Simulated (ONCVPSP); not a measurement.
Th (Z = 90), ONCV: configuration errors across variants

ONCVPSP 4.0.1 input, shortened (lines: element, Z, core and valence counts, functional; n l f; lmax; l rc ep ncon nbas qcut; lloc lpopt rc5 dvloc0; l nproj debl; icmod fcfact rcfact), PBE, scalar-relativistic:

```
  Th 90.00   13    4        4      upf
    1    0    2.00
    2    0    2.00
    2    1    6.00
    3    0    2.00
    3    1    6.00
    3    2   10.00
    4    0    2.00
    4    1    6.00
    4    2   10.00
    4    3   14.00
    5    0    2.00
    5    1    6.00
    5    2   10.00
    6    0    2.00
    6    1    6.00
    6    2    2.50
    7    0    1.50
    3
    0    2.45    0.00    4    7    4.70
    1    2.70    0.00    4    7    4.30
    2    4.00    0.00    4    9    3.60
    3    4.25    0.32    5    8    2.50
    4    5    2.30    0.00
    0    2    3.40
    1    2    2.60
    2    1    1.30
    3    3    3.50
    0    0.00    0.00
```

In the f channel the program set the typed energies aside and used -0.121, 3.379, 6.879 Ha.

All-electron excitation energies from the reference (eV): (1) 6s2 6p6 6d2 7s2 -0.686; (2) 6s2 6p6 6d2 7s1 6.200; (3) 6s2 6p6 6d2 7s0 18.383; (4) 6s2 6p6 6d3 7s1 0.731.

A true bound ghost makes a file unfit for plane-wave use even where its test errors are small: the radial tests pick states by their node count and pass the ghost by.

Errors AE − PS in meV (a dash: test not solved or not reliable):

```tsv
change	(1)	(2)	(3)	(4)	bound ghosts	GHOST(+) flags above zero
base	+0.9	+0.2	-4.8	-2.6	none	f
all radii scaled by about 0.79 (s 1.94, p 2.14, d 3.18, f 3.38 bohr); local potential polynomial inside 1.82 bohr (lpopt 5, dvloc0 0 Ha)	+0.7	+0.4	-0.2	-2.6	none	s, p, f
all radii scaled by about 0.85 (s 2.08, p 2.30, d 3.40, f 3.62 bohr); local potential polynomial inside 1.96 bohr (lpopt 5, dvloc0 0 Ha)	+0.6	+0.3	-0.9	-2.7	none	s, p
all radii scaled by about 0.96 (s 2.34, p 2.58, d 3.84, f 4.08 bohr); local potential polynomial inside 2.20 bohr (lpopt 5, dvloc0 0 Ha)	+0.8	+0.2	-3.3	-2.7	none	s
all radii scaled by about 1.07 (s 2.62, p 2.88, d 4.26, f 4.52 bohr); local potential polynomial inside 2.46 bohr (lpopt 5, dvloc0 0 Ha)	+1.2	+0.1	-8.2	-2.4	none	s, f
all radii scaled by about 1.25 (s 3.08, p 3.38, d 5.02, f 5.32 bohr); local potential polynomial inside 2.88 bohr (lpopt 5, dvloc0 0 Ha)	+2.7	+0.2	-23	-1.1	none	f
all radii scaled by about 1.33 (s 3.24, p 3.58, d 5.30, f 5.64 bohr); local potential polynomial inside 3.04 bohr (lpopt 5, dvloc0 0 Ha)	-2.1	-44	-243	-11	d	f
```

Q: Give the same row for: all radii scaled by about 1.14 (s 2.80, p 3.08, d 4.56, f 4.84 bohr); local potential polynomial inside 2.62 bohr (lpopt 5, dvloc0 0 Ha).

A: +1.8, +0.4, -12, -1.9; bound ghosts: none; GHOST(+) flags above zero: f.

Time and hardware: 7 timed runs behind this took 5.6 to 7.2 s of wall time each (median 6.3 s), on one thread (processor not recorded).
